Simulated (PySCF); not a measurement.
# Identify the compound

Molecular formula: C₇H₁₂O. Simulated spectra:

$^{1}$H NMR (400 MHz, computed): δ 7.13 (m, 1H), 7.03 (m, 1H), 6.13 (m, 1H), 1.14 (s, 9H).

$^{13}$C{$^{1}$H} NMR (computed): δ 207.8 (C), 139.4 (CH2), 135.9 (CH), 45.4 (C), 27.5 (CH3).

- NMR shieldings at PBE0/pcSseg-1/GIAO
- geometry: GFN2-xTB
- run in PySCF
- isolated molecule, averaged over atoms made equivalent by symmetry, fast rotation or ring inversion, relativity neglected, one computed conformer

Shifts are taken against calculated references (same method and geometry level): TMS for $^{1}$H (31.72 ppm), $^{13}$C (186.93 ppm).

**Question.** Choose the structure that fits.
A. C=C(C)[C@@H]1C[C@@H]1OC
B. CCC1=CCCCO1
C. C=CC(=O)C(C)(C)C
D. CO[C@H]1C=CCCC1
E. C=C(C)CC(=C)OC

**Answer.** C. 

The formula gives 2 degrees of unsaturation (no ring in the answer). 5 carbon signals for 7 carbons: some carbons are equivalent by symmetry or fast rotation. Carbon types of the structure: 2 × C, 1 × CH, 1 × CH2, 3 × CH3, which accounts for all hydrogens. δC 207.8: ketone carbonyl carbon; the double bond to the heteroatom, with no lone-pair donor beside it, deshields it most. δC 139.4: β carbon of a C=C–C=O unit; conjugation with the carbonyl draws π density from the β position. δC 135.9: α carbon of a C=C–C=O unit; the olefinic region. δC 27.5: methyl carbon; aliphatic region, no heteroatom directly attached. δH 7.03: hydrogen on an α carbon of a C=C–C=O unit; olefinic region.

The others: C=C(C)CC(=C)OC would give 7 carbon signals, not 5; C=C(C)[C@@H]1C[C@@H]1OC would give 7 carbon signals, not 5; CO[C@H]1C=CCCC1 would give 7 carbon signals, not 5; CCC1=CCCCO1 would give 7 carbon signals, not 5.

Shifts are as computed. Against solution values, carbons near 30 ppm lie about +3 ppm off and those near 130 ppm about +5 ppm. Of 1211 compounds with measured shifts, 218 miss one by over three times the rms of a fit or turn the order of signals round; such compounds aren't used in these exercises. Multiplicities follow the n + 1 count of equivalent neighbours, as no J values were calculated; m marks all less simple cases, F and P coupling included.

Cost: 5 timed runs behind this (PBE0/pcSseg-1 NMR shielding; inputs of 20 atoms) took 30 to 90 s of wall time each (median 53 s), on one thread of Intel Xeon at 2.5 GHz (where recorded). Some hosts were shared, so the times are rough.
